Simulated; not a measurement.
`C[O][Al]([CH3])[F]` → `[CH3][Al]([F])[CH2]O`  (isomerisation)

Calculated with an electronic-structure code (gas phase, PBE0-D4/def2-TZVP geometries, no zero-point term in ΔE). CBS: MP2 limit from def2 TZ/QZ plus the TZ coupled-cluster correction, frozen cores. DFT in def2-TZVPP. B3LYP here is the variant with VWN-RPA as its local correlation; programs differ in this. One conformer a species, not always the lowest.

```csv
level,ΔE (kJ/mol),difference from CCSD(T)/CBS
PBE-D4,150.9,-14.2
r2SCAN-D4,165.0,-0.1
PBE0-D4,156.9,-8.2
B3LYP-D4,166.1,1.0
ωB97X-V,163.2,-1.9
ωB97M-V,161.5,-3.6
B2PLYP,169.7,4.6
PBE,151.3,-13.8
r2SCAN,165.1,0.0
PBE0,157.2,-7.9
B3LYP,166.7,1.6
HF/def2-TZVPP,182.9,17.8
MP2/def2-TZVPP,170.8,5.7
SCS-MP2/def2-TZVPP,172.6,7.5
CCSD/def2-TZVPP,169.2,4.1
CCSD(T)/def2-TZVPP,166.7,1.6
HF/def2-QZVPP,184.1,19.0
MP2/def2-QZVPP,170.3,5.2
SCS-MP2/def2-QZVPP,172.0,6.9
HF/CBS(def2),184.3,19.2
MP2/CBS(def2),169.2,4.1
CCSD/CBS(def2),167.5,2.4
CCSD(T)/CBS,165.1,0
```

Largest T1 diagnostic among the species: 0.012.

From PBE to PBE0 (25 % exact exchange), in def2-TZVPP and without D4, ΔE moves by +6.0 kJ/mol. In def2-TZVPP, CCSD(T) changes the Hartree–Fock value by −16.2 kJ/mol (the triples alone add −2.4 kJ/mol) and MP2 changes it by −12.1 kJ/mol.

CCSD(T)/CBS has its own doubt, a few kJ/mol and more with outer-core shells, so smaller differences from it don't rank the levels.

Wall-clock times of runs on species here (11 atoms): PBE-D4/def2-TZVPP single point (2 runs), 1.7 to 2.1 s each; r2SCAN-D4/def2-TZVPP single point (2 runs), 3.4 to 4.1 s each; MP2/def2-QZVPP single point (2 runs), 14 to 18 s each; CCSD(T)/def2-TZVPP single point (2 runs), 1.8 to 2.2 min each. They ran on 4 threads of Arm Neoverse V1 or Arm Neoverse V2. The hosts were shared, and the program was a development build.
